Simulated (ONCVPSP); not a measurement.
# Plane-wave convergence, ONCV potential for Pu

plutonium (Pu), optimised norm-conserving Vanderbilt (ONCV), made with ONCVPSP 4.0.1 (PBE, fully relativistic). Core [Xe] 4f14 5d10, reference 5f6 6s2 6p6 7s2. Waves: 6s+7s: rc 2.40 bohr, ncon 3, nbas 6, qcut 5 1/bohr, 2 projectors; 6p: rc 2.00 bohr, ncon 4, nbas 7, qcut 4.1 1/bohr, 2 projectors, debl 0.6 Ha; d scattering state at 0.05 Ha: rc 2.15 bohr, ncon 3, nbas 7, qcut 5.3 1/bohr, 3 projectors, debl 3.4 Ha; 5f: rc 1.45 bohr, ncon 4, nbas 9, qcut 11.9 1/bohr, 2 projectors, debl 4 Ha. Local part: polynomial inside 1.25 bohr (lpopt 5, dvloc0 3 Ha). Core correction: Teter function fitted to the true core (icmod 2), fcfact 0.5.

Open shells are filled in proportion to 2j + 1.

In the p channel the program set the typed energies aside and used -0.737, 0.250 Ha (j = l + 1/2; the other j can differ).

**Question.** For each optimised wave give the share of its norm inside rc, the residual kinetic energy above qcut (Ha) and the cutoffs (Ha) for errors of 10, 1, 0.1 and 0.01 mHa per electron.

**Answer.**

```
               wave  norm inside rc  residual KE  10 mHa  1 mHa  0.1 mHa  0.01 mHa
                 6s           0.970      4.1e-06     5.5    8.3     10.1      11.8
                 7s           0.081      3.4e-06     2.7    7.8     10.0      11.6
           6p j=3/2           0.638      5.1e-03     6.7   27.2     36.4      47.5
p projector 2 j=3/2           0.108      2.5e-03     3.9   10.0     26.9      40.2
           6p j=1/2           0.797      2.9e-03     4.8   20.7     36.4      48.5
p projector 2 j=1/2           0.086      1.5e-03     4.2    9.5     22.9      39.0
d projector 1 j=5/2           0.335      4.1e-06     3.6    5.5     10.7      13.4
d projector 2 j=5/2           0.147      3.2e-05     8.8   11.7     13.6      21.5
d projector 3 j=5/2           0.108      6.0e-03    13.3   17.6     48.5      89.6
d projector 1 j=3/2           0.372      6.6e-06     3.9    5.6     10.8      14.0
d projector 2 j=3/2           0.154      6.9e-05     8.1   11.8     14.1      39.2
d projector 3 j=3/2           0.111      6.7e-03    13.3   17.1     35.7      66.5
           5f j=7/2           0.602      6.6e-06    43.1   52.1     59.5      67.4
f projector 2 j=7/2           0.102      4.6e-06    45.5   55.4     62.5      68.9
           5f j=5/2           0.634      1.8e-06    43.7   52.5     59.6      65.3
f projector 2 j=5/2           0.104      5.2e-06    46.0   55.8     62.8      69.3
```

The occupied waves need 53 Ha and 60 Ha for 1 and 0.1 mHa. Note: ghosts flagged at negative energy: s at -64.9 eV; GHOST(+) flagged for p3/2 at 63.5 eV, p1/2 at 104.3 eV, d5/2 at 269.7 eV, d3/2 at 280.4 eV. A true bound ghost makes a file unfit for plane-wave use. 2 of 4 tests not solved or not reliable.

The ONCVPSP run behind this took 11 s (wall time) on one thread (processor not recorded). Launch command: `oncvpspr.x < Pu.dat > Pu.out`.
